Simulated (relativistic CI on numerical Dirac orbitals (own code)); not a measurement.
**Line list: Electric-dipole lines, Es L**

Calculated at this level of theory: Dirac-Coulomb-Breit CI, KLI orbitals optimised for each configuration, model QED (radiative potential, 1s self-energy scaled to tabulated hydrogen-like ionisation energies), unscaled Slater integrals (own radial code, finite nucleus).

Configurations in the expansion (outside the closed core [Ar] 3d10): 4s2 4p6 4d10 4f4, 4s2 4p6 4d10 4f3 5s, 4s2 4p5 4d10 4f5, 4s2 4p6 4d10 4f2 5s2, 4s 4p6 4d10 4f5, 4s2 4p6 4d10 4f2 5s 5p, 4s2 4p6 4d10 4f3 5d, 4s2 4p6 4d10 4f2 5p2, 4s2 4p6 4d9 4f3 5s2, 4s2 4p6 4d10 4f3 6s. Levels of other configurations are missing.

| λ vac (nm) | Lower | Upper | A (s⁻¹) | E lower (eV) | E upper (eV) |
| --- | --- | --- | --- | --- | --- |
| 2.1259 | 4s2 4p6 4d10 4f4 3F_2 [2] | 4s2 4p6 4d10 4f3 5s 3F°_2 [186] | 2.01e+05 | 6.630 | 589.830 |
| 2.1724 | 4s2 4p6 4d10 4f4 5I_4 [5] | 4s2 4p6 4d10 4f3 5s 3F°_4 [188] | 1.05e+05 | 21.527 | 592.239 |
| 2.1725 | 4s2 4p6 4d10 4f4 3F_2 [2] | 4s2 4p6 4d10 4f3 5s 3F°_2 [183] | 3.24e+05 | 6.630 | 577.329 |
| 2.1779 | 4s2 4p6 4d10 4f4 5I_4 [1] | 4s2 4p6 4d10 4f3 5s 1F°_3 [175] | 4.98e+05 | 0.000 | 569.274 |
| 2.1801 | 4s2 4p6 4d10 4f4 5I_4 [1] | 4s2 4p6 4d10 4f3 5s 3F°_4 [174] | 1.89e+05 | 0.000 | 568.708 |
| 2.1812 | 4s2 4p6 4d10 4f4 5I_4 [5] | 4s2 4p6 4d10 4f3 5s 3F°_3 [187] | 1.10e+05 | 21.527 | 589.939 |
| 2.1891 | 4s2 4p6 4d10 4f4 5I_4 [1] | 4s2 4p6 4d10 4f3 5s 1G°_4 [173] | 8.67e+04 | 0.000 | 566.363 |
| 2.1948 | 4s2 4p6 4d10 4f4 5I_4 [1] | 4s2 4p6 4d10 4f3 5s 3G°_3 [171] | 3.09e+05 | 0.000 | 564.892 |
| 2.1987 | 4s2 4p6 4d10 4f4 5I_4 [1] | 4s2 4p6 4d10 4f3 5s 3F°_4 [170] | 1.20e+05 | 0.000 | 563.894 |
| 2.2327 | 4s2 4p6 4d10 4f4 5I_4 [5] | 4s2 4p6 4d10 4f3 5s 3D°_3 [181] | 3.98e+05 | 21.527 | 576.835 |
| 2.2364 | 4s2 4p6 4d10 4f4 3F_2 [2] | 4s2 4p6 4d10 4f3 5s 3F°_2 [169] | 1.14e+05 | 6.630 | 561.033 |
| 2.2372 | 4s2 4p6 4d10 4f4 3F_2 [2] | 4s2 4p6 4d10 4f3 5s 3F°_3 [168] | 4.38e+05 | 6.630 | 560.817 |
| 2.2407 | 4s2 4p6 4d10 4f4 5I_4 [5] | 4s2 4p6 4d10 4f3 5s 1G°_4 [179] | 1.02e+05 | 21.527 | 574.849 |
| 2.2427 | 4s2 4p6 4d10 4f4 3F_2 [2] | 4s2 4p6 4d10 4f3 5s 3D°_1 [167] | 4.07e+05 | 6.630 | 559.469 |
| 2.2434 | 4s2 4p6 4d10 4f4 5I_4 [1] | 4s2 4p6 4d10 4f3 5s 3D°_3 [153] | 7.38e+05 | 0.000 | 552.653 |
| 2.2487 | 4s2 4p6 4d10 4f4 5I_4 [1] | 4s2 4p6 4d10 4f3 5s 5D°_4 [151] | 1.41e+05 | 0.000 | 551.352 |
| 2.2531 | 4s2 4p6 4d10 4f4 5I_4 [1] | 4s2 4p6 4d10 4f3 5s 3G°_3 [147] | 3.90e+05 | 0.000 | 550.273 |
| 2.2538 | 4s2 4p6 4d10 4f4 3F_2 [2] | 4s2 4p6 4d10 4f3 5s 3P°_1 [160] | 1.93e+05 | 6.630 | 556.739 |
| 2.2553 | 4s2 4p6 4d10 4f4 5I_4 [1] | 4s2 4p6 4d10 4f3 5s 3F°_4 [145] | 1.70e+05 | 0.000 | 549.756 |
| 2.2591 | 4s2 4p6 4d10 4f4 5I_4 [1] | 4s2 4p6 4d10 4f3 5s 5F°_4 [143] | 1.40e+05 | 0.000 | 548.822 |
| 2.2593 | 4s2 4p6 4d10 4f4 5I_5 [3] | 4s2 4p6 4d10 4f3 5s 1G°_4 [173] | 7.21e+05 | 17.580 | 566.363 |
| 2.2630 | 4s2 4p6 4d10 4f4 5I_5 [3] | 4s2 4p6 4d10 4f3 5s 3G°_5 [172] | 1.89e+05 | 17.580 | 565.468 |
| 2.2649 | 4s2 4p6 4d10 4f4 3F_2 [2] | 4s2 4p6 4d10 4f3 5s 3D°_3 [154] | 1.08e+05 | 6.630 | 554.041 |
| 2.2659 | 4s2 4p6 4d10 4f4 5I_4 [5] | 4s2 4p6 4d10 4f3 5s 3F°_4 [174] | 3.08e+05 | 21.527 | 568.708 |
| 2.2695 | 4s2 4p6 4d10 4f4 5I_5 [3] | 4s2 4p6 4d10 4f3 5s 3F°_4 [170] | 2.91e+05 | 17.580 | 563.894 |
| 2.2722 | 4s2 4p6 4d10 4f4 3F_2 [2] | 4s2 4p6 4d10 4f3 5s 3S°_1 [152] | 7.91e+05 | 6.630 | 552.291 |
| 2.2756 | 4s2 4p6 4d10 4f4 5I_4 [5] | 4s2 4p6 4d10 4f3 5s 1G°_4 [173] | 2.09e+06 | 21.527 | 566.363 |
| 2.2767 | 4s2 4p6 4d10 4f4 3F_2 [2] | 4s2 4p6 4d10 4f3 5s 5S°_2 [150] | 3.94e+05 | 6.630 | 551.215 |
| 2.2794 | 4s2 4p6 4d10 4f4 5I_4 [5] | 4s2 4p6 4d10 4f3 5s 3G°_5 [172] | 4.31e+05 | 21.527 | 565.468 |
| 2.2818 | 4s2 4p6 4d10 4f4 5I_4 [5] | 4s2 4p6 4d10 4f3 5s 3G°_3 [171] | 2.88e+05 | 21.527 | 564.892 |
| 2.2954 | 4s2 4p6 4d10 4f4 5I_5 [3] | 4s2 4p6 4d10 4f3 5s 1I°_6 [164] | 9.09e+04 | 17.580 | 557.720 |
| 2.2979 | 4s2 4p6 4d10 4f4 5I_5 [3] | 4s2 4p6 4d10 4f3 5s 3G°_5 [162] | 4.80e+05 | 17.580 | 557.125 |
| 2.2989 | 4s2 4p6 4d10 4f4 5I_4 [1] | 4s2 4p6 4d10 4f3 5s 3H°_4 [139] | 1.29e+06 | 0.000 | 539.330 |
| 2.2990 | 4s2 4p6 4d10 4f4 5I_4 [5] | 4s2 4p6 4d10 4f3 5s 3F°_3 [168] | 3.64e+05 | 21.527 | 560.817 |
| 2.2999 | 4s2 4p6 4d10 4f4 3P_0 [4] | 4s2 4p6 4d10 4f3 5s 3D°_1 [167] | 2.92e+05 | 20.391 | 559.469 |
| 2.3042 | 4s2 4p6 4d10 4f4 5F_1 [6] | 4s2 4p6 4d10 4f3 5s 3F°_2 [169] | 2.65e+06 | 22.959 | 561.033 |
| 2.3054 | 4s2 4p6 4d10 4f4 5I_5 [3] | 4s2 4p6 4d10 4f3 5s 3H°_4 [157] | 4.88e+05 | 17.580 | 555.371 |
| 2.3095 | 4s2 4p6 4d10 4f4 5I_5 [3] | 4s2 4p6 4d10 4f3 5s 5G°_5 [155] | 7.74e+05 | 17.580 | 554.420 |
| 2.3109 | 4s2 4p6 4d10 4f4 5F_1 [6] | 4s2 4p6 4d10 4f3 5s 3D°_1 [167] | 4.70e+06 | 22.959 | 559.469 |
| 2.3116 | 4s2 4p6 4d10 4f4 3P_0 [4] | 4s2 4p6 4d10 4f3 5s 3P°_1 [160] | 1.29e+06 | 20.391 | 556.739 |
| 2.3149 | 4s2 4p6 4d10 4f4 5I_4 [5] | 4s2 4p6 4d10 4f3 5s 3G°_5 [162] | 3.05e+05 | 21.527 | 557.125 |
| 2.3228 | 4s2 4p6 4d10 4f4 5I_5 [3] | 4s2 4p6 4d10 4f3 5s 5D°_4 [151] | 8.57e+05 | 17.580 | 551.352 |
| 2.3250 | 4s2 4p6 4d10 4f4 5I_5 [3] | 4s2 4p6 4d10 4f3 5s 1H°_5 [149] | 1.62e+06 | 17.580 | 550.835 |
| 2.3279 | 4s2 4p6 4d10 4f4 5I_4 [1] | 4s2 4p6 4d10 4f3 5s 5G°_4 [128] | 4.29e+05 | 0.000 | 532.605 |
| 2.3546 | 4s2 4p6 4d10 4f4 3F_2 [2] | 4s2 4p6 4d10 4f3 5s 5G°_3 [129] | 1.14e+05 | 6.630 | 533.201 |

Terms are leading LS components. Brackets give the number of a level in order of energy, since labels repeat. The list gives strong lines, with weight on those to low levels, without lines whose two gauges differ by over a factor of 2.5, among the lowest 200 of 2929 levels, so that lines to higher ones, which can be the strongest, are missing. Levels whose partners in the same complex of configurations lie outside the list can be far off, and so can their lines. Rates are taken at the computed energies, electric ones in the length gauge.

At this charge energies of transitions that change n are usually good to better than 1 %, and those within a shell (Δn = 0) to a few per cent.

LS names give the leading component of a level, which can be under half, so a name can repeat, a term be missing and a line seem to break the LS rules.

Cost: the run behind this took 1.3 s of wall time on one thread (processor not recorded).
